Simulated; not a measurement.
The protactinium ion Pa2+, configuration [Xe] 4f14 5d10 5f2 6s1.75 6p6 6d1.25 (fractional occupations, a model configuration).

Method: Dirac Kohn-Sham, PBEsol, spin-unpolarised, spherical densities, finite nucleus; open shells are shared between the two j in proportion to 2j + 1; Fermi nuclear charge, rms radius 5.6995 fm; computed with a radial shooting solver on a logarithmic mesh with Libxc functionals.

Energy parts (hartree):
| part | energy |
|---|---|
| total | -27278.5633 |
| kinetic | 33166.3529 |
| electron-nucleus | -70140.4699 |
| Hartree | 10157.2594 |
| exchange-correlation | -461.7058 |

Orbitals (lengths in bohr, moments of r in powers of bohr):
| orbital | occ. | eigenvalue (hartree) | <r> | <r^2> | <r^4> | small-component weight |
|---|---|---|---|---|---|---|
| 1s1/2 | 2 | -4138.224 | 0.01389 | 0.0002704 | 2.082e-07 | 1.24e-01 |
| 2s1/2 | 2 | -770.1433 | 0.05752 | 0.003990 | 0.00002840 | 2.92e-02 |
| 2p1/2 | 2 | -743.1613 | 0.04661 | 0.002752 | 0.00001627 | 2.93e-02 |
| 2p3/2 | 4 | -610.0147 | 0.05670 | 0.003918 | 0.00003018 | 2.49e-02 |
| 3s1/2 | 2 | -194.0263 | 0.1497 | 0.02580 | 0.001011 | 1.00e-02 |
| 3p1/2 | 2 | -181.5906 | 0.1406 | 0.02318 | 0.0008578 | 9.96e-03 |
| 3p3/2 | 4 | -151.0075 | 0.1588 | 0.02932 | 0.001346 | 8.66e-03 |
| 3d3/2 | 4 | -130.9383 | 0.1370 | 0.02203 | 0.0008549 | 8.55e-03 |
| 3d5/2 | 6 | -124.6932 | 0.1424 | 0.02367 | 0.0009734 | 8.23e-03 |
| 4s1/2 | 2 | -49.41645 | 0.3259 | 0.1201 | 0.02068 | 3.61e-03 |
| 4p1/2 | 2 | -43.80250 | 0.3243 | 0.1198 | 0.02109 | 3.51e-03 |
| 4p3/2 | 4 | -35.87150 | 0.3606 | 0.1477 | 0.03187 | 3.01e-03 |
| 4d3/2 | 4 | -26.82623 | 0.3579 | 0.1477 | 0.03374 | 2.80e-03 |
| 4d5/2 | 6 | -25.36252 | 0.3689 | 0.1567 | 0.03785 | 2.68e-03 |
| 4f5/2 | 6 | -13.48272 | 0.3597 | 0.1518 | 0.04150 | 2.34e-03 |
| 4f7/2 | 8 | -13.10539 | 0.3651 | 0.1563 | 0.04390 | 2.29e-03 |
| 5s1/2 | 2 | -11.26879 | 0.6829 | 0.5215 | 0.3820 | 1.14e-03 |
| 5p1/2 | 2 | -9.10426 | 0.7115 | 0.5686 | 0.4624 | 1.05e-03 |
| 5p3/2 | 4 | -7.25436 | 0.7908 | 0.7020 | 0.7059 | 8.82e-04 |
| 5d3/2 | 4 | -4.07323 | 0.8911 | 0.9022 | 1.235 | 6.93e-04 |
| 5d5/2 | 6 | -3.80024 | 0.9196 | 0.9609 | 1.403 | 6.56e-04 |
| 6s1/2 | 1.75 | -2.16715 | 1.509 | 2.540 | 9.228 | 2.78e-04 |
| 6p1/2 | 2 | -1.54416 | 1.684 | 3.182 | 14.88 | 2.22e-04 |
| 6p3/2 | 4 | -1.23748 | 1.907 | 4.080 | 24.54 | 1.74e-04 |
| 5f5/2 | 0.857143 | -0.59286 | 1.503 | 2.778 | 16.56 | 2.73e-04 |
| 5f7/2 | 1.14286 | -0.56567 | 1.544 | 2.939 | 18.70 | 2.60e-04 |
| 7s1/2 | 0 | -0.54107 | 3.556 | 14.08 | 282.2 | 5.40e-05 |
| 6d3/2 | 0.5 | -0.54007 | 2.705 | 8.354 | 111.8 | 8.40e-05 |
| 6d5/2 | 0.75 | -0.51536 | 2.807 | 8.991 | 129.2 | 7.80e-05 |
| 7p1/2 | 0 | -0.40153 | 4.196 | 19.63 | 551.8 | 3.92e-05 |
| 7p3/2 | 0 | -0.35475 | 4.658 | 24.14 | 824.9 | 3.26e-05 |

The highest occupied level is 6d5/2 at -14.024 eV. The configuration is held as typed, so some empty levels lie below it. The electron density at the nucleus is 5.715e+06 e/bohr^3. The density falls to 0.001 e/bohr^3 at r = 4.15 bohr.

Run time: the calculation behind this took 0.23 s of wall time on one thread (processor not recorded).
